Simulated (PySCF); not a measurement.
Electronic structure of Fr⁷⁴⁺ (francium, charge +74) at the UHF level

Configuration: [Ne] 3s2 3p1, 2P determinant. Calculation: PySCF 2.14, in an uncontracted even-tempered set (17 s from 24 bohr⁻², ratio 2.5; 12 p from 31 bohr⁻², ratio 2.5; 4 d from 120 bohr⁻², ratio 2.7; 4 f from 180 bohr⁻², ratio 2.7); the spin-free X2C one-electron Hamiltonian (Gaussian nucleus).

| Property | Result |
| --- | --- |
| Total energy | -17040.211906 hartree |
| One-electron energy | -18137.8409 hartree |
| Hartree (Coulomb) energy | 1291.0669 hartree |
| Exchange energy | -193.4379 hartree |
| ⟨S²⟩ | 0.7502 |
| ⟨L²⟩ | 2.000 |
| Sum of ⟨r⟩ | 0.9260 bohr |
| Sum of ⟨r²⟩ | 0.1081 bohr² |
| Traceless quadrupole moment −½Σ⟨3z² − r²⟩ along its main axis | -0.0102 e·bohr² |

```json
{"shell": "1s α", "electrons": "1", "mean orbital energy (hartree)": "-3994.49291", "spread (hartree)": "0", "rms radius, mean of both spins (bohr)": "0.0166"}
{"shell": "1s β", "electrons": "1", "mean orbital energy (hartree)": "-3994.12474", "spread (hartree)": "0", "rms radius, mean of both spins (bohr)": "0.0166"}
{"shell": "2s α", "electrons": "1", "mean orbital energy (hartree)": "-932.71794", "spread (hartree)": "0", "rms radius, mean of both spins (bohr)": "0.0662"}
{"shell": "2s β", "electrons": "1", "mean orbital energy (hartree)": "-932.49328", "spread (hartree)": "0", "rms radius, mean of both spins (bohr)": "0.0662"}
{"shell": "2p α", "electrons": "3", "mean orbital energy (hartree)": "-830.76738", "spread (hartree)": "0.45864", "rms radius, mean of both spins (bohr)": "0.0614"}
{"shell": "2p β", "electrons": "3", "mean orbital energy (hartree)": "-830.32569", "spread (hartree)": "0.50947", "rms radius, mean of both spins (bohr)": "0.0614"}
{"shell": "3s α", "electrons": "1", "mean orbital energy (hartree)": "-378.57256", "spread (hartree)": "0", "rms radius, mean of both spins (bohr)": "0.159"}
{"shell": "3s β", "electrons": "1", "mean orbital energy (hartree)": "-377.27748", "spread (hartree)": "0", "rms radius, mean of both spins (bohr)": "0.159"}
{"shell": "3p α", "electrons": "1", "mean orbital energy (hartree)": "-349.62480", "spread (hartree)": "0", "rms radius, mean of both spins (bohr)": "0.160"}
```

Spin-orbit coupling, absent here, splits the open shell strongly.

Densities and radii are taken from the X2C orbitals without a picture-change correction, which distorts them close to the nucleus.

Spin-orbit constants ζ (cm⁻¹) from the X2C one-electron operator on these orbitals: bare nucleus, nucleus screened by l(l+1)(2l+1)/3 electrons, and screened by the Breit-Pauli mean field of the electrons.

| shell | bare | screened nucleus | mean field |
| --- | --- | --- | --- |
| 2p | 14530000 | 14190000 | 14100000 |
| 3p | 3956000 | 3865000 | 3845000 |

To first order the Landé constant is A = 3845000 cm⁻¹, so the lowest level has J = 1/2 and lies 477 eV below the centre of the term. First order in ζ underestimates the shift of the j = l − 1/2 level at high Z.
